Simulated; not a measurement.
Reactions of H$_{8}$OSi$_{2}$Sn (`O[SiH2][SnH2][SiH3]`).

Gas-phase electronic energies from the program, PBE0-D4/def2-TZVP geometries. CCSD(T)/CBS is the MP2 limit (def2-TZVPP, def2-QZVPP) plus CCSD(T) − MP2 in def2-TZVPP, frozen cores. DFT in def2-TZVPP. def2 core potentials past Kr. For Ga, Ge, Sn outer-core shells are correlated without core-valence functions, which leaves a few kJ/mol of doubt a bond. Scalar relativity is left out up to krypton. One conformer a species, not always the lowest.

| reaction | ωB97M-V (kJ/mol) | r2SCAN-D4 (kJ/mol) | CCSD/CBS(def2) (kJ/mol) | B2PLYP (kJ/mol) | CCSD(T)/CBS(def2) (kJ/mol) |
| --- | --- | --- | --- | --- | --- |
| `O[SiH2][SnH2][SiH3]` + `NC(=S)[O][AlH2]` → `[AlH2][O][SnH2][SiH3]` + `NC(=S)[SiH2]O` | -56 | -52 | -63 | -62 | -66 |
| `O[SiH2][SnH2][SiH3]` + `[NH2][GeH2][CH2]O` → `[NH2][SnH2][SiH2]O` + `O[CH2][GeH2][SiH3]` | 26 | 24 | 27 | 25 | 24 |
| `O[SiH2][SnH2][SiH3]` + `NC(F)O[SiH3]` → `FC([SiH3])O[SiH3]` + `[NH2][SnH2][SiH2]O` | 43 | 48 | 45 | 42 | 41 |
| `O[SiH2][SnH2][SiH3]` + `CCC(O)O` → `C[CH2][SnH2][SiH3]` + `O[SiH2]C(O)O` | 47 | 52 | 48 | 47 | 47 |
| `O[SiH2][SnH2][SiH3]` + `C[O][Ga]([OH])[SH]` → `[OH][Ga]([SH])[O][SiH3]` + `[CH3][SnH2][SiH2]O` | -150 | -144 | -156 | -153 | -155 |
| `O[SiH2][SnH2][SiH3]` + `C[SiH](O)S` → `C[SiH](O)[SiH2]O` + `[SiH3][SnH2][SH]` | 51 | 50 | 48 | 48 | 48 |

Largest T1 diagnostic: 0.017, for `NC(=S)[O][AlH2]`.

Wall times of runs on species here (9 to 14 atoms): PBE0-D4/def2-TZVPP single point (18 runs), 1.7 to 6.5 s each on 2 to 4 threads, plus one NVIDIA H100 GPU for one of the runs; CCSD(T)/def2-TZVPP single point (18 runs), 4 s to 5.9 min each on 2 to 4 threads, plus one NVIDIA H100 GPU for 2 of the runs. They ran on various AMD EPYC, Arm Neoverse and Intel Xeon processors. The hosts and some GPUs were shared, so the times are rough. The program was a development build.
